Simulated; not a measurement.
`[OH][InH][ZnH]` + `OCS` → `[OH][InH][SH]` + `O[CH2][ZnH]`  (formal exchange of groups at the In–Zn bond)

Computed with an electronic-structure code on PBE0-D4/def2-TZVP structures; ΔE is electronic, products minus reactants. CBS: MP2 limit from def2 TZ/QZ plus the TZ coupled-cluster correction, frozen cores. DFT in def2-TZVPP. Elements past krypton have def2 core potentials. For In outer-core shells are correlated without core-valence functions, which leaves a few kJ/mol of doubt a bond. Scalar relativity is left out up to krypton. One conformer a species, not always the lowest.

```tsv
species	r2SCAN-D4 energy (Eh)
`[OH][InH][ZnH]`	-2046.61589
`OCS`	-513.88526
`[OH][InH][SH]`	-665.45378
`O[CH2][ZnH]`	-1895.05956
```

(1) Work out ΔE.

Largest T1 diagnostic among the species: 0.017.

Results:

(1) ΔE = (-665.45378) + (-1895.05956) − (-2046.61589) − (-513.88526) = -0.01219 Eh = -32.0 kJ/mol. CCSD(T)/CBS gives -27.2 kJ/mol.

In def2-TZVPP, CCSD(T) changes the Hartree–Fock value by −19.2 kJ/mol (the triples alone add −3.2 kJ/mol) and MP2 by −24.3 kJ/mol. From PBE to PBE0 (25 % exact exchange), in def2-TZVPP and without D4, ΔE moves by +3.1 kJ/mol.

Wall times of runs on species here (6 to 7 atoms): PBE0-D4/def2-TZVPP single point (4 runs), 1.2 to 3 s each; PBE0-D4/def2-TZVP vibrational analysis (3 runs), 35 to 85 s each. They ran on 2 to 4 threads of various AMD EPYC, Arm Neoverse and Intel Xeon processors. The hosts were shared with other jobs. The program was a development build.
